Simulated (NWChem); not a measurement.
System: C₆H₁₀AlN; SMILES of its parts [CH3][AlH2].c1ccncc1

Here is an NWChem input.

```
start job
memory heap 200 mb stack 900 mb global 1100 mb
geometry units angstroms noautosym nocenter noautoz
  Al    -0.711858    -2.029846    -0.007720
  H     -1.568139    -2.085805    -1.372456
  H     -1.589400    -2.088363     1.343369
  C      1.060048    -2.919313     0.004571
  H      1.673985    -2.697434    -0.886069
  H      0.915809    -4.014250     0.007984
  H      1.665055    -2.690581     0.899576
  C      0.273512     2.709763     0.001301
  C     -1.038535     2.239135     0.004155
  C     -1.254018     0.867645     0.002813
  N     -0.245498    -0.012884    -0.001270
  C      1.015105     0.433352    -0.003836
  C      1.318782     1.790480    -0.002682
  H      0.477937     3.783197     0.002265
  H     -1.889080     2.922800     0.007492
  H     -2.262215     0.443029     0.005291
  H      1.795442    -0.331728    -0.006808
  H      2.361238     2.113204    -0.004891
end
basis spherical
  * library 6-31g*
end
dft
  xc pbe0
  iterations 150
end
property
  efieldgrad
end
task dft property
```

Geometry: optimised at PBE0/def2-SVP. No frequency run checked for a minimum.

Vzz is the largest principal value of the second derivative of the potential at the nucleus (NWChem prints the opposite sign); η is the asymmetry. Non-relativistic.

Atoms are numbered as in the input.

**Question.** What results follow from this input? (PBE0/6-31G* (spherical d).) Quantities: Vzz Al1 (a.u.); η Al1; Vzz N11 (a.u.); η N11.

**Answer.** The vzz Al1 (a.u.) comes out as 0.689. The η Al1 is 0.09. The vzz N11 (a.u.) comes out as -0.654 and the η N11 is 0.06.
